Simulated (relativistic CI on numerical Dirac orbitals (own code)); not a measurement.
**Energy levels of Ac II**

Calculated at this level of theory: Dirac-Coulomb-Breit CI, KLI orbitals optimised for each configuration, QED by a radiative potential, valence Slater integrals scaled by 0.85, P86 correlation estimate, and configurations built on the next ion tied to the tabulated ionisation energy (semi-empirical) (own radial code, finite nucleus).

CI space (outside the closed core [Rn]): 7s2, 7s 6d, 6d2, 7s 7p, 6d 7p, 7s 5f, 7s 7d, 7s 8s, 7s 8p, 7s 8d, 7s 9s, 7s 7f, 7s 8f, 7p2, 5f 6d, 5f2, 6d 7d, 5f 7p, 6d 6f, 7d2, 5g 6d, 6f2, 7s 6f, 5f 7d. Levels of other configurations are missing.

```
No.  Configuration  Term  J  E (cm⁻¹)   %  Landé g  jj configuration (%)
  1            7s2    1S  0       0.0  93                    closed (93)
  2          7s 6d    3D  1    5193.1  99    0.499         7s 6d3/2 (99)
  3          7s 6d    3D  2    5522.5  89    1.150         7s 6d3/2 (83)
  4          7s 6d    3D  3    6807.3  99    1.334         7s 6d5/2 (99)
  5          7s 6d    1D  2    8500.8  62    1.013         7s 6d5/2 (65)
  6           6d2‡    3F  2   12574.3  96    0.675          6d3/2^2 (69)
  7           6d2‡    3F  3   13599.8  99    1.083      6d3/2 6d5/2 (99)
  8           6d2‡    3F  4   14824.3  97    1.245          6d5/2^2 (67)
  9           6d2‡    3P  0   16904.5  93                   6d3/2^2 (74)
 10           6d2‡    3P  1   17644.7  97    1.501      6d3/2 6d5/2 (97)
 11           6d2‡    3P  2   18055.0  85    1.436      6d3/2 6d5/2 (67)
 12          7s 7p   3P°  0   19698.5  97                  7s 7p1/2 (97)
 13           6d2‡    1G  4   20029.6  95    1.005      6d3/2 6d5/2 (66)
 14           6d2‡    1D  2   20825.6  62    1.059          6d5/2^2 (66)
 15          7s 7p   3P°  1   21007.2  84    1.434         7s 7p1/2 (81)
 16         6d 7p‡   3F°  2   25540.0  68    0.764      6d3/2 7p1/2 (86)
 17          7s 7p   3P°  2   26332.0  87    1.458         7s 7p3/2 (87)
 18           6d2‡    1S  0   26413.4  81                   6d5/2^2 (69)
 19         6d 7p‡   1P°  1   28413.6  32    0.943      6d3/2 7p1/2 (57)
 20         6d 7p‡   3F°  3   28774.1  73    1.096      6d5/2 7p1/2 (66)
 21         6d 7p‡   1D°  2   30652.1  48    1.136      6d5/2 7p1/2 (68)
 22         6d 7p‡   3D°  1   32215.5  63    0.684      6d5/2 7p3/2 (28)
 23         6d 7p‡   1F°  3   32628.6  42    1.069      6d3/2 7p3/2 (52)
 24         6d 7p‡   3D°  2   32666.6  66    1.088      6d3/2 7p3/2 (76)
 25         6d 7p‡   3F°  4   32739.4  77    1.250      6d5/2 7p3/2 (77)
 26         6d 7p‡   3D°  3   35420.8  71    1.251      6d5/2 7p3/2 (82)
 27         6d 7p‡   3P°  0   35515.1  90               6d3/2 7p3/2 (90)
 28         6d 7p‡   3P°  1   35547.7  84    1.435      6d3/2 7p3/2 (62)
 29         6d 7p‡   3P°  2   36153.1  66    1.386      6d5/2 7p3/2 (77)
 30          7s 5f   3F°  2   40218.9  72    0.669         7s 5f5/2 (72)
```

Energies count from the lowest computed level; ° marks odd parity. Filled j subshells are mostly left out of the jj labels. ‡ marks configurations that were not tied to measured data.

The mean weight of the leading LS term, summed over parents, in these 30 levels is 79 %, and that of the leading jj configuration (from the same eigenvectors) 76 %.

Configurations that consist of the next ion and one excited electron were tied to the tabulated ionisation energy; Rydberg ones are usually within 1,000 to 3,000 cm⁻¹ and the lowest ones within about 6,000 (9,000 in d shells), while levels on excited terms of the next ion carry the error of that term, and the other configurations can be misplaced by 10,000 cm⁻¹ or more. Rates follow the energies as ν³ (E1, M1) or ν⁵ (E2), so rates, branching and lifetimes can be off by large factors. The fine structure of a lone outer electron comes out too small, for d and f at times inverted, and misplaced configurations move strength between like terms. 20 of the 24 excited levels that our extract of the measured tables holds in this range could be paired (the sources list more); they are missed by 1579 cm⁻¹ on average and 9194 at most, and levels without a partner can miss by more.

LS names give the leading component of a level, which can be under half, so a name can repeat, a term be missing and a line seem to break the LS rules.

Timing: the run behind this took 8.1 s of wall time on one thread (processor not recorded).
